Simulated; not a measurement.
Species: CH₄BO₂, net charge 0, doublet state. It need not be the lowest isomer of its formula. 
Geometry from a B3LYP-D3(BJ)/def2-TZVP optimisation:
```
O
B 1 1.3524
O 2 1.3335 1 127.69
C 1 1.4326 2 119.97 3 0.00
H 4 1.0876 1 107.16 2 -180.00
H 4 1.0915 5 109.48 1 120.12
H 4 1.0915 5 109.48 6 119.77
H 2 1.2088 3 111.79 1 -180.00
```
Charge 0, spin multiplicity 2.

Computed values are from the program. Correlated levels leave the core frozen unless marked. UHF or UKS for open shells. Spin-orbit coupling is left out. Non-relativistic. Basis-set limits of correlation are two-point, X^-3; Hartree-Fock from the larger set (for Q and 5 zeta extrapolated as (X+1)exp(-9√X)).

```
Property                                                      Result
---------------------  ---------------------------------------------
atomisation energy De  3115.2 kJ/mol at CCSD(T)/CBS(cc-pVQZ,cc-pV5Z)
total energy            -215.5897 Eh at CCSD(T)/CBS(cc-pVQZ,cc-pV5Z)
dipole moment                          1.55 D at CCSD(T)/aug-cc-pVDZ
T1 diagnostic                                  0.020 at CCSD/cc-pV5Z
```
